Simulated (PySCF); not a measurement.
A mixed set of molecules. The calculation used TDDFT CAM-B3LYP/def2-SVPD, vertical, gas phase, core orbitals frozen in the response in PySCF 2.14.0, density-fitted response routines. Geometries: PBE0-D3(BJ)/def2-SVP; one conformer of each isolated species. Triplets are in the Tamm–Dancoff approximation.

Question: Rank by computed lowest singlet excitation energy, lowest first.
A. `B1CCCC1`
B. `FB(F)[BH2-][PH3+]`
C. `[SiH2]([SiH3])B(OC)OC`
D. `C[C@@H]1CN1`
E. `C/N=C/[SiH]([SiH3])[SiH3]`

Answer: E (4.45 eV), A (5.91 eV), C (6.33 eV), D (6.84 eV), B (7.14 eV).

| SMILES | S1 (eV) | LUMO (eV) | gap (eV) | first f ≥ 0.01 (nm) | T1 (eV) | S1 mainly |
| --- | --- | --- | --- | --- | --- | --- |
| C/N=C/[SiH]([SiH3])[SiH3] | 4.45 | 0.10 | 8.71 | 203 | 3.65 | H→L (88%) |
| B1CCCC1 | 5.91 | 0.46 | 10.24 | 164 | 5.37 | H→L (96%) |
| COB(OC)[SiH2][SiH3] | 6.33 | 0.89 | 9.89 | 172 | 5.52 | H→L (49%) |
| C[C@@H]1CN1 | 6.84 | 1.45 | 9.92 | 166 | 6.60 | H→L (77%) |
| FB(F)[BH2-][PH3+] | 7.14 | 0.56 | 10.23 | 174 | 6.04 | H→L+1 (60%) |

H and L stand for HOMO and LUMO.

- `C/N=C/[SiH]([SiH3])[SiH3]`: Löwdin shares by element: HOMO nitrogen 48%, carbon 23%, silicon 9% or more (atoms not listed hold the other 20%); LUMO nitrogen 30%, carbon 28% or more, silicon 21% or more (atoms not listed hold the other 21%).
- `B1CCCC1`: Löwdin shares by element: HOMO carbon 52% or more, boron 27% (atoms not listed hold the other 21%); LUMO boron 48%, carbon 25% or more, hydrogen 10% or more (atoms not listed hold the other 17%).
- `COB(OC)[SiH2][SiH3]`: Löwdin shares by element: HOMO silicon 56%, boron 14%, oxygen 10% or more (atoms not listed hold the other 20%); LUMO boron 30%, silicon 19% or more, oxygen 17% (atoms not listed hold the other 34%).
- `C[C@@H]1CN1`: Löwdin shares by element: HOMO nitrogen 54%, carbon 29% or more, hydrogen 5% or more; LUMO carbon 41% or more, hydrogen 20% or more (atoms not listed hold the other 39%).
- `FB(F)[BH2-][PH3+]`: Löwdin shares by element: HOMO boron 59%, fluorine 19% (atoms not listed hold the other 22%); LUMO hydrogen 27% or more, phosphorus 27%, boron 17% or more (atoms not listed hold the other 29%).

Timing: 5 timed runs behind this (TDDFT CAM-B3LYP/def2-SVPD; inputs of 10 to 18 atoms) took 22 s to 3.9 min of wall time each (median 83 s), on one thread (processor not recorded).
